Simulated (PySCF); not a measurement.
C2H9BO, neutral, multiplicity 1. Atoms are numbered in the order given.

```xyz
13

B      1.5886     0.0774     0.0000
H      2.0032    -0.4273     1.0278
H      2.0032    -0.4273    -1.0278
H      1.5784     1.3036     0.0000
C     -0.6942     0.0688    -1.1938
O     -0.0104    -0.3274     0.0000
C     -0.6942     0.0688     1.1938
H     -0.7259     1.1692    -1.2618
H     -0.1202    -0.3391    -2.0326
H     -1.7110    -0.3510    -1.1768
H     -1.7110    -0.3510     1.1768
H     -0.7259     1.1692     1.2618
H     -0.1202    -0.3391     2.0326
```
Charge 0, spin multiplicity 1.

The structure is a stationary point at r2SCAN-D4/def2-SVP. The structure was generated by enumeration; whether it is a known compound was not checked.

These are HF/def2-TZVP in PySCF values and carry that method's errors.

Symmetry labels are those of the subgroup Cs that the program uses (full group Cs).

Computed valence orbital energies around the gap with their symmetry:
```json
[
 {"orbital": "HOMO−7", "symmetry": "A\"", "energy (eV)": "-18.76"},
 {"orbital": "HOMO−6", "symmetry": "A'", "energy (eV)": "-16.55"},
 {"orbital": "HOMO−5", "symmetry": "A\"", "energy (eV)": "-16.06"},
 {"orbital": "HOMO−4", "symmetry": "A\"", "energy (eV)": "-15.41"},
 {"orbital": "HOMO−3", "symmetry": "A'", "energy (eV)": "-14.68"},
 {"orbital": "HOMO−2", "symmetry": "A'", "energy (eV)": "-13.59"},
 {"orbital": "HOMO−1", "symmetry": "A\"", "energy (eV)": "-11.51"},
 {"orbital": "HOMO", "symmetry": "A'", "energy (eV)": "-11.30"},
 {"orbital": "LUMO", "symmetry": "A'", "energy (eV)": "3.35"},
 {"orbital": "LUMO+1", "symmetry": "A\"", "energy (eV)": "4.38"},
 {"orbital": "LUMO+2", "symmetry": "A'", "energy (eV)": "4.46"},
 {"orbital": "LUMO+3", "symmetry": "A'", "energy (eV)": "4.84"}
]
```
